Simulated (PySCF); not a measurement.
C$_{2}$H$_{8}$FInO (SMILES COC.[F][InH2]), singlet, geometry from GFN2-xTB (such geometries of metal compounds can be far from the true shape) (core potentials on In); DF-PBE0/def2-SVP (PySCF).

Input for PySCF:
```python
from pyscf import gto, scf, dft

mol = gto.M(
    atom='''
In    0.148218   -0.884993    0.078226
H    -0.040011   -1.314719    1.692154
H     1.335880   -1.324618   -1.026784
F    -1.544408   -0.361333   -0.780216
C     0.613048    2.034485   -1.014024
O     0.568556    1.468361    0.282366
C    -0.447983    2.042118    1.082712
H     0.844607    3.103129   -0.949761
H     1.404285    1.516276   -1.558020
H    -0.338507    1.890885   -1.536526
H    -1.432977    1.898759    0.626288
H    -0.255925    3.111047    1.225034
H    -0.419201    1.529395    2.045423
''',
    basis='def2-svp',
    ecp={'In': 'def2-svp'},
    charge=0,
    spin=0,
    verbose=4,
    max_memory=1800,
)

mf = dft.RKS(mol)
mf.xc = 'pbe0'
mf = mf.density_fit(auxbasis='def2-universal-jkfit')
mf.kernel()
```

It wrote (shortened):

```
PySCF version 2.14.0

[INPUT] verbose = 4
[INPUT] num. atoms = 13
[INPUT] num. electrons = 58
[INPUT] charge = 0
[INPUT] spin (= nelec alpha-beta = 2S) = 0
[INPUT] symmetry False subgroup None
[INPUT] Mole.unit = angstrom
[INPUT] Symbol           X                Y                Z      unit          X                Y                Z       unit  Magmom
[...]
nuclear repulsion = 296.158136415759
number of shells = 58
number of NR pGTOs = 213
number of NR cGTOs = 122
basis = def2-svp
ecp = {'In': 'def2-svp'}

******** <class 'pyscf.df.df_jk.DFRKS'> ********
method = DFRKS
initial guess = minao
damping factor = 0
level_shift factor = 0
DIIS = <class 'pyscf.scf.diis.CDIIS'>
diis_start_cycle = 1
diis_space = 8
diis_damp = 0
SCF conv_tol = 1e-09
SCF conv_tol_grad = None
SCF max_cycles = 50
direct_scf = False
XC library pyscf.dft.libxc version 7.1.2
    S. Lehtola, C. Steigemann, M. J. T. Oliveira, and M. A. L. Marques,  SoftwareX 7, 1–5 (2018)
XC functionals = pbe0
    C. Adamo and V. Barone,  J. Chem. Phys. 110, 6158 (1999)
    M. Ernzerhof and G. E. Scuseria,  J. Chem. Phys. 110, 5029 (1999)
radial grids:
    Treutler-Ahlrichs [JCP 102, 346 (1995); DOI:10.1063/1.469408] (M4) radial grids

becke partition: Becke, JCP 88, 2547 (1988); DOI:10.1063/1.454033
pruning grids: <function nwchem_prune>
grids dens level: 3
symmetrized grids: False
atomic radii adjust function: <function treutler_atomic_radii_adjust>
small_rho_cutoff = 0
Set gradient conv threshold to 3.16228e-05
Initial guess from minao.
tot grids = 156920
******** <class 'pyscf.df.df.DF'> ********
auxbasis = def2-universal-jkfit
init E= -424.648594000028
[...]
cycle= 1 E= -444.940338612178  delta_E= -20.3  |g|= 1.86  |ddm|= 12.5
[...]
cycle= 2 E= -444.995322291596  delta_E= -0.055  |g|= 2.03  |ddm|=  5.2
[...]
cycle= 3 E= -445.735127659302  delta_E= -0.74  |g|= 0.229  |ddm|= 2.24
[...]
cycle= 4 E= -445.734383861336  delta_E= 0.000744  |g|= 0.245  |ddm|= 0.374
[...]
cycle= 5 E= -445.744750496941  delta_E= -0.0104  |g|= 0.0157  |ddm|= 0.205
[...]
cycle= 6 E= -445.744792487287  delta_E= -4.2e-05  |g|= 0.00829  |ddm|= 0.0176
[...]
cycle= 7 E= -445.744804107632  delta_E= -1.16e-05  |g|= 0.00213  |ddm|= 0.00691
[...]
cycle= 8 E= -445.744805076433  delta_E= -9.69e-07  |g|= 0.000239  |ddm|= 0.00216
[...]
cycle= 9 E= -445.744805091592  delta_E= -1.52e-08  |g|= 6.85e-05  |ddm|= 0.000347
[...]
cycle= 10 E= -445.744805092704  delta_E= -1.11e-09  |g|= 2.64e-05  |ddm|= 8.97e-05
[...]
cycle= 11 E= -445.744805092885  delta_E= -1.81e-10  |g|= 2.69e-06  |ddm|= 2.86e-05
[...]
Extra cycle  E= -445.744805092888  delta_E= -3.41e-12  |g|= 2.8e-06  |ddm|= 5.39e-06
converged SCF energy = -445.744805092888
```
